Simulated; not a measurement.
The numbers below are computed, except where a source is named.
All-electron atom: Pu in [Xe] 4f14 5d10 5f6.25 6s1.75 6p6 7s2 (fractional occupations, a model configuration).

Level of theory: scalar-relativistic Kohn-Sham, r2SCAN, spin-unpolarised, spherical densities, finite nucleus; meta-GGA in the generalised Kohn-Sham scheme; Fermi nuclear charge, rms radius 5.8948 fm (a radial shooting solver on a logarithmic mesh with Libxc functionals).

Energy parts (eV):
part                       energy
total                  -804155.50
kinetic                 953064.24
electron-nucleus      -2042448.68
Hartree                 298587.07
exchange-correlation    -13358.14

Orbitals (lengths in bohr, moments of r in powers of bohr; r(max) is where P^2 peaks):
orbital,occ.,eigenvalue (eV),<1/r>,<r^4>,r(max)
1s,2,-122310.7,127.4,1.748e-07,0.007815
2s,2,-23095.75,30.08,0.00002367,0.04671
2p,6,-19051.14,24.83,0.00002202,0.04015
3s,2,-5886.193,11.08,0.0008320,0.1323
3p,6,-4765.290,9.607,0.001009,0.1356
3d,10,-3819.650,8.880,0.0007831,0.1111
4s,2,-1526.296,4.835,0.01660,0.2944
4p,6,-1159.163,4.239,0.02324,0.3154
4d,10,-797.9699,3.826,0.02910,0.3184
4f,14,-419.8391,3.482,0.03250,0.2761
5s,2,-341.4676,2.185,0.2957,0.6098
5p,6,-227.1750,1.884,0.4880,0.6774
5d,10,-108.0716,1.570,0.9946,0.7621
6s,1.75,-50.1698,0.9260,7.454,1.299
6p,6,-23.2665,0.7269,19.41,1.560
7s,2,-3.9392,0.2966,615.2,3.571
5f,6.25,-1.8230,0.9635,22.28,0.9909
6d,0,-1.2049,0.3740,491.6,2.439
7p,0,-0.7570,0.2143,2503,4.864

The highest occupied level is 5f at -1.823 eV. Summed over all electrons, <r^2> = 99.13 bohr^2, which gives a Langevin (diamagnetic) susceptibility term of -78.5 x 10^-6 cm^3/mol. The density falls to 0.001 e/bohr^3 at r = 5.28 bohr. The electron density at the nucleus is 8.022e+06 e/bohr^3 (large components only).

Timing: the run behind this took 0.34 s on one thread (processor not recorded).
